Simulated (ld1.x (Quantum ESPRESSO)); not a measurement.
# Md: TM pseudisation with PBE, scalar-relativistic reference atom.

| Item | Value |
| --- | --- |
| Element | mendelevium |
| Generator | ld1.x (Quantum ESPRESSO) 7.5 |
| Type | norm-conserving Troullier–Martins (Kleinman–Bylander form) |
| Functional | PBE |
| Relativity | scalar-relativistic |
| Frozen core | [Xe] 4f14 5d10 |
| Valence charge | 23 |
| Reference configuration | 5f12 6s2 6p6 6d1 7s2 7p0 |
| Partial waves | 6s (bound): rc 2.15 bohr; 6p (bound): rc 1.40 bohr; 6d (bound): rc 3.30 bohr; 5f (bound): rc 1.00 bohr |
| Local potential | all-electron potential smoothed inside 0.80 bohr (lloc = -1) |
| Core correction | none |

Occupied shells without a wave of their own: 7s. They enter only through the test configuration that unscreens the potential.

All-electron outer shells of the reference configuration (PBE, scalar-relativistic, ld1.x):

| shell | level (eV) | outermost node (bohr) | outermost maximum (bohr) |
| --- | --- | --- | --- |
| 5p | -298.35 | 0.35 | 0.60 |
| 5d | -147.47 | 0.37 | 0.67 |
| 6s | -66.49 | 0.65 | 1.12 |
| 6p | -28.73 | 0.75 | 1.36 |
| 5f | -10.41 | 0.36 | 0.80 |
| 7s | -4.98 | 1.45 | 3.00 |
| 6d | -1.50 | 0.89 | 2.14 |
| 7p | -1.10 | 1.91 | 4.64 |

Question: Does this generation succeed?

Answer: No. ld1.x (Quantum ESPRESSO) 7.5 stopped with "run_pseudo: Errors in PS-KS equation": the pseudo-atom solver did not find the valence states with the expected number of nodes, which is the usual sign of a ghost state. Before that it printed "Warning: n=2, l=0 expected 1 nodes, found 3".

Time and hardware: the run behind this lasted 1.5 s of wall time on one thread (processor not recorded).
